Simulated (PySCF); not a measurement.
Unrelated species, one level of theory. Method: PySCF, TDDFT CAM-B3LYP/def2-SVPD, vertical, gas phase, core orbitals frozen in the response. Geometries: PBE0-D3(BJ)/def2-SVP; one conformer of each isolated species. Triplets are in the Tamm–Dancoff approximation. Relativistic effects are left out although some hold elements past zinc. Ions are computed without counter-ions or solvent.

Question: Rank by computed S1–T1 gap, lowest first.
A. `OB(O)c1ccccc1`
B. `C=CC[O+](C)[GaH3-]`
C. `CC(C)(C)[O][GaH2]`
D. `CC1=PC=CP=C1C1CC1`
E. `[H][As](C)C`
F. `O(C)C[NH2+]C`

Answer: F (0.18 eV), C (0.30 eV), E (0.90 eV), A (1.33 eV), D (1.74 eV), B (2.07 eV).

```
            SMILES  S1−T1 (eV)  S1 (eV)  T1 (eV)    S1 mainly    T1 mainly  f(S1)
        C[NH2+]COC        0.18     7.62     7.44    H→L (92%)    H→L (89%)  0.006
 CC(C)(C)[O][GaH2]        0.30     5.36     5.06    H→L (92%)    H→L (85%)  0.000
       [H][As](C)C        0.90     6.20     5.30    H→L (92%)    H→L (68%)  0.056
     OB(O)c1ccccc1        1.33     5.27     3.94    H→L (38%)  H-1→L (34%)  0.008
    Cc1pccpc1C1CC1        1.74     4.19     2.45  H→L+1 (50%)    H→L (94%)  0.003
C=CC[O+](C)[GaH3-]        2.07     6.42     4.35    H→L (55%)  H-2→L (81%)  0.001
```

H and L stand for HOMO and LUMO. For `OB(O)c1ccccc1`, `Cc1pccpc1C1CC1` and `C=CC[O+](C)[GaH3-]` the leading configurations of S1 and T1 differ. Singlets come from full response and triplets from the Tamm–Dancoff approximation.

Time and hardware: 6 timed runs behind this (TDDFT CAM-B3LYP/def2-SVPD; inputs of 10 to 20 atoms) needed 11 s to 13 min of wall time each (median 4.7 min), on one thread of Arm Neoverse N1 (where recorded). Some hosts were shared with other jobs.
